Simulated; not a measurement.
One start relaxed at several levels (unnamed code in def2-TZVP with def2 ECPs; PBE unrestricted, r2SCAN unrestricted, B3LYP (VWN5) unrestricted, PBE0 unrestricted): RuS, multiplicity 1.

```xyz
2

Ru     0.0130    -0.0186    -1.1140
S     -0.0130     0.0186     1.1140
```
Charge 0, spin multiplicity 1.

Bonds are judged by distance (1.2 times the sum of covalent radii, 1.32 for bridging hydrogen, 1.5 where pieces are held stiffly; atoms across a flat four-ring of two O, N, S or halogen bridges, and doubly bridged s-block atoms, are not joined).

The multiplicity alone is fixed; the levels may sit in different spatial states. CCSD(T) was run as well and is left out as doubtful (T1 = 0.072).

| level | first stationary point | lowering from it (kcal/mol) | final structure | point group | Ru–S bonds (Å) | lowest mode (cm⁻¹) | rough cost (core-s, shared machine) |
|---|---|---|---|---|---|---|---|
| PBE | minimum | 0.0 | same bonds | C∞v | 2.044 | 450 | 200 |
| r2SCAN | minimum | 0.0 | same bonds | C∞v | 2.072 | 419 | 500 |
| B3LYP (VWN5) | minimum | 0.0 | same bonds | C∞v | 2.087 | 502 | 300 |
| PBE0 | minimum | 0.0 | same bonds | C∞v | 2.066 | 524 | 200 |

Spin–orbit coupling is left out, which matters for heavy atoms.
PBE: At this level the state lies 16.8 kcal/mol above the end found at multiplicity 5.
PBE: With <S²> = 1.74, this M_S = 0 solution mixes singlet and higher spin states and is not a pure singlet.
r2SCAN: At this level the state lies 19.9 kcal/mol above the end found at multiplicity 5.
r2SCAN, B3LYP (VWN5): With <S²> = 2.01, this M_S = 0 solution mixes singlet and higher spin states and is not a pure singlet.
B3LYP (VWN5): At this level the state lies 17.4 kcal/mol above the end found at multiplicity 5.
PBE0: At this level the state lies 19.2 kcal/mol above the end found at multiplicity 5.
PBE0: With <S²> = 2.02, this M_S = 0 solution mixes singlet and higher spin states and is not a pure singlet.
